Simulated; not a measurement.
Molecule: C4H5, net charge -1, singlet state. 
Geometry from a B3LYP-D3(BJ)/def2-TZVP optimisation:
SMILES: C1([CH-]C=1)C
```xyz
9

C      1.5379    -0.0051     0.0090
C      0.0601     0.0622    -0.0774
C     -0.9936     0.7136     0.3225
C     -1.1045    -0.8448    -0.2461
H      1.8052    -0.9240     0.5511
H      2.0006    -0.0876    -0.9829
H      1.9780     0.8591     0.5226
H     -1.2837     1.3596     1.1448
H     -1.4989    -0.7628    -1.2838
```
Charge -1, spin multiplicity 1.

### Question
Give the harmonic wavenumbers at B3LYP-D3(BJ)/def2-TZVP (finite differences of forces, unscaled).

### Answer
177, 203, 269, 355, 534, 791, 846, 959, 1014, 1073, 1120, 1224, 1365, 1457, 1478, 1761, 2721, 2947, 2991, 3010, 3106 cm⁻¹. Zero-point energy 42.0 kcal/mol.

### Question
From these and the geometry, give the ideal-gas thermochemistry at 298.15 K and 1 atm (rigid rotor, harmonic oscillator).

### Answer
Point group C1, rotational symmetry number 1. Rotational constants 19.97, 6.938, 5.459 GHz. S(trans) 37.83, S(rot) 23.57, S(vib) 8.60, S(elec, spin only) 0.00, S 70.0 cal/(mol K). H(298) - H(0) 3.93 kcal/mol; G - E(el) 25.1 kcal/mol.
